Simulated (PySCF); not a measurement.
## No⁸¹⁺: ionisation energy

No⁸¹⁺ [Ar] 3d3 (4F) → No⁸²⁺ [Ar] 3d2 (3F), as a difference of total energies. Computed with PySCF 2.14 in an even-tempered Gaussian basis (16 s from 30 bohr⁻², ratio 2.5; 13 p from 38 bohr⁻², ratio 2.5; 7 d from 38 bohr⁻², ratio 2.5; 4 f from 140 bohr⁻², ratio 2.7; 3 g from 210 bohr⁻², ratio 2.7), with scalar relativity by spin-free X2C-1e. Correlated levels: outer shells: [Ne] frozen; virtual orbitals above 40 to 60 times the deepest correlated orbital energy dropped. The calculations carry no spin-orbit coupling.

| method | ionisation energy (eV) |
| --- | --- |
| UHF | 11237.7 |
| LDA | 11234.0 |
| PBE | 11235.0 |
| PBE0 | 11236.1 |
| r2SCAN | 11238.8 |
| TPSS | 11232.1 |
| B3LYP | 11236.4 |
| MP2 (outer shells) | 11237.9 |
| SCS-MP2 (outer shells) | 11237.5 |

Spin-orbit coupling is strong in these open shells (close to jj coupling). The scalar numbers leave it out and a first-order estimate fails, so it can dominate the gap to the real levels.

Breit and QED terms and the two-electron picture change are absent.

For comparison: 11410 ± 160 eV (theoretical estimate listed by NIST; NIST Atomic Spectra Database, ionization energies).
